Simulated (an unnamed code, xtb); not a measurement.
One start relaxed at several levels (xtb for GFN2-xTB, else the unnamed code in def2-TZVP; the unnamed code runs restricted): FH3O2Si2 (intended: SMILES F[SiH]1O[SiH2]O1), flat 2D drawing taken as the geometry.

```xyz
8

F      1.0018     1.5591    -1.9302
Si    -0.0828     0.8778    -0.7968
O      1.1294    -0.2203    -0.2969
Si     0.0448    -0.9016     0.8365
O     -1.1674     0.1964     0.3366
H     -1.1252     1.8220    -1.2267
H      1.0873    -1.8459     1.2664
H     -0.8879    -1.4875     1.8111
```
Charge 0, spin multiplicity 1.

The start has about Cs symmetry, which a relaxation tends to keep; saddle points are then followed down their imaginary modes, and whether a run stops on one can hang on numerical noise. Bonds are judged by distance (1.2 times the sum of covalent radii, 1.32 for bridging hydrogen, 1.5 where pieces are held stiffly; atoms across a flat four-ring of two O, N, S or halogen bridges, and doubly bridged s-block atoms, are not joined).

```tsv
level	first stationary point	lowering from it (kcal/mol)	final structure	point group	F–Si bonds (Å)	O–Si bonds (Å)	Si–H bonds (Å)	lowest mode (cm⁻¹)	rough cost (core-s, shared machine)
GFN2-xTB	minimum	0.0	same bonds	Cs	1.589	1.652 to 1.678	1.430 to 1.443	146	-
PBE	saddle of order 2, 756i, 366i cm⁻¹	86.6	same bonds	Cs	1.598	1.678 to 1.698	1.477 to 1.489	152	400
PBE0	saddle of order 2, 781i, 384i cm⁻¹	93.6	same bonds	Cs	1.579	1.658 to 1.678	1.467 to 1.478	159	700
```

GFN2-xTB: The run left the plane of its flat start without a push: numerical noise or an electronic solution of lower symmetry broke it.
